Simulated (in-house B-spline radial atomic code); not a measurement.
Ionisation energies with and without relativity, with size and susceptibility from the Dirac run. Dirac energy differences include first-order Breit, QED and recoil terms. NIST's values go from ground level to ground level; the uncertainty of those that are theory runs from under 0.1 % in few-electron ions to several per cent in heavy many-electron ones. Computed with a B-spline radial code for spherical atoms: non-relativistic Hartree-Fock and Dirac-Hartree-Fock, averages of the configuration (point nuclei without relativity, finite nuclei with it).

```
 ion  configuration  configuration after  ionisation non-relativistic (eV)  ionisation Dirac Breit and QED (eV)  tabulated value (eV)    tabulated kind  radius at density 0.001 (bohr)  diamagnetic susceptibility (10⁻⁶ cm³/mol)
Be2+            1s2                  1s1                            152.69                               152.69              153.8962  tabulated theory                           1.451                                   -0.36706
 N2+   [He] 2s2 2p1             [He] 2s2                             47.17                                47.16               47.4453    semi-empirical                           2.674                                    -3.9315
 F2+   [He] 2s2 2p3         [He] 2s2 2p2                             59.30                                59.29              62.70798    semi-empirical                           2.442                                     -4.001
Fe2+       [Ar] 3d6             [Ar] 3d5                             31.95                                31.72                30.651          measured                           2.969                                    -12.614
Ga2+  [Ar] 3d10 4s1            [Ar] 3d10                             29.18                                29.61              30.72576          measured                           3.335                                    -14.005
Eu2+       [Xe] 4f7             [Xe] 4f6                             23.87                                20.05                 24.84    semi-empirical                            3.46                                    -31.426
Tm2+      [Xe] 4f13            [Xe] 4f12                             25.91                                21.00                 23.66    semi-empirical                            3.27                                    -28.475
 U2+       [Rn] 5f4             [Rn] 5f3                             21.99                                16.23                  19.8          measured                           3.834                                    -46.076
Pu2+       [Rn] 5f6             [Rn] 5f5                             24.71                                18.26                  21.1    semi-empirical                           3.731                                    -44.876
Cm2+       [Rn] 5f8             [Rn] 5f7                             27.29                                20.10                  20.1    semi-empirical                           3.638                                     -43.64
No2+      [Rn] 5f14            [Rn] 5f13                             34.58                                24.85                  25.8    semi-empirical                           3.411                                    -40.132
```

Time and hardware: 44 timed runs behind this took 0.01 to 2.4 s of wall time each (median 0.19 s), on one thread (processor not recorded).
